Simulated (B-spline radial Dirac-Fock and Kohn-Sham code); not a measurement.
# Binding energies of Nd⁴⁺

System: the Nd⁴⁺ ion in the configuration 1s2 2s2 2p6 3s2 3p6 3d10 4s2 4p6 4d10 4f2 5s2 5p6, inside a Watson sphere of charge -4 and radius 2 Å (a model of the Madelung potential; inside it an electron's potential energy is raised by 28.8 eV); nuclear rms radius 4.9123 fm (A = 142).

Method: ΔSCF Dirac-Fock with Breit, self-energy and vacuum polarisation, finite nucleus, configuration average. Computed with a radial atomic solver. Correlation energy is missing from these numbers. Energies are counted from the vacuum level.

All terms are in eV, carry their sign (relaxation lowers the binding energy) and add up to the binding energy; ⟨r⟩ is the mean radius of the orbital in the initial state.

| subshell | −ε (Koopmans) | relaxation | Breit | QED | binding energy | ⟨r⟩ (bohr) |
| --- | --- | --- | --- | --- | --- | --- |
| 1s | 43844.1 | -71.06 | -115.18 | -59.24 | 43598.6 | 0.024 |
| 2s | 7222.9 | -38.17 | -11.65 | -7.84 | 7165.3 | 0.100 |
| 2p1/2 | 6816.5 | -42.12 | -19.45 | 0.40 | 6755.3 | 0.084 |
| 2p3/2 | 6294.9 | -40.27 | -12.53 | -0.47 | 6241.7 | 0.091 |
| 3s | 1635.4 | -17.25 | -1.84 | -1.69 | 1614.6 | 0.265 |
| 3p1/2 | 1461.3 | -17.93 | -3.25 | 0.08 | 1440.2 | 0.255 |
| 3p3/2 | 1354.9 | -17.16 | -1.88 | -0.09 | 1335.7 | 0.267 |
| 3d3/2 | 1055.4 | -19.11 | -1.18 | 0.16 | 1035.3 | 0.239 |
| 3d5/2 | 1032.8 | -18.80 | -0.64 | 0.10 | 1013.4 | 0.243 |
| 4s | 365.4 | -5.97 | -0.32 | -0.38 | 358.8 | 0.604 |
| 4p1/2 | 297.2 | -5.77 | -0.60 | 0.03 | 290.9 | 0.621 |
| 4p3/2 | 273.6 | -5.40 | -0.29 | -0.01 | 267.9 | 0.646 |
| 4d3/2 | 159.2 | -5.01 | -0.10 | 0.04 | 154.2 | 0.693 |
| 4d5/2 | 155.0 | -4.89 | 0.01 | 0.03 | 150.1 | 0.703 |
| 4f | 31.89 | -3.36 | 0.13 | 0.02 | 28.69 | 0.881 |
| 5s | 65.25 | -0.76 | -0.05 | -0.07 | 64.38 | 1.416 |
| 5p1/2 | 42.84 | -0.69 | -0.08 | 0.01 | 42.08 | 1.545 |
| 5p3/2 | 38.88 | -0.61 | -0.03 | 0.00 | 38.24 | 1.609 |

For the deepest level, K (1s), the Breit terms make up -0.264 % of the binding energy, QED -0.136 % and orbital relaxation -0.163 %.

Spin-orbit splittings: 2p 513.7 eV, 3p 104.4 eV, 3d 21.88 eV, 4p 22.93 eV, 4d 4.04 eV, 5p 3.84 eV.
